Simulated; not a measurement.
Reactions of CH₇AlOSSi (`[AlH2][O]C[SiH2]S`).

Isolated molecules relaxed with PBE0-D4/def2-TZVP; ΔE leaves out vibrations. CCSD(T)/CBS is the MP2 limit (def2-TZVPP, def2-QZVPP) plus CCSD(T) − MP2 in def2-TZVPP, frozen cores. This one scheme is used for every species. Functionals use def2-TZVPP. For Ga outer-core shells are correlated without core-valence functions, which leaves a few kJ/mol of doubt a bond. Scalar relativity is left out up to krypton. Each species was taken in one conformer, which may not be the lowest. Close contacts that the SMILES don't draw, and that count in the energies: S···Al 2.54 Å in `[AlH2][O]CS`.

| reaction | B2PLYP (kcal/mol) | CCSD/CBS(def2) (kcal/mol) | CCSD(T)/CBS(def2) (kcal/mol) |
| --- | --- | --- | --- |
| `[AlH2][O]C[SiH2]S` + `C=CF` → `C=C(F)[SiH2]S` + `C[O][AlH2]` | -2.0 | -1.6 | -1.5 |
| `[AlH2][O]C[SiH2]S` + `[SiH3]O[SiH2][SiH3]` → `[SiH3][SiH2]O[SiH2]S` + `[AlH2][O]C[SiH3]` | -1.7 | -1.6 | -1.7 |
| `[AlH2][O]C[SiH2]S` → `[AlH2][O]CS` + `[SiH2]` | 71.5 | 72.0 | 72.2 |
| `[AlH2][O]C[SiH2]S` + `[OH][GaH2]` → `[AlH2][O][GaH2]` + `OC[SiH2]S` | -3.6 | -3.8 | -3.3 |
| `[AlH2][O]C[SiH2]S` + H₂S → `[AlH2][O]CS` + `[SiH3]S` | 3.1 | 3.7 | 2.9 |

Largest T1 diagnostic: 0.015, for `[OH][GaH2]`.

Wall-clock times of runs on species here (3 to 13 atoms): PBE0-D4/def2-TZVPP single point (14 runs), 0.25 to 6 s each; PBE0-D4/def2-TZVP vibrational analysis (13 runs), 0.9 s to 3.9 min each. They ran on 2 to 4 threads of various AMD EPYC and Arm Neoverse processors (where recorded). Some hosts were shared with other jobs. The program was a development build.
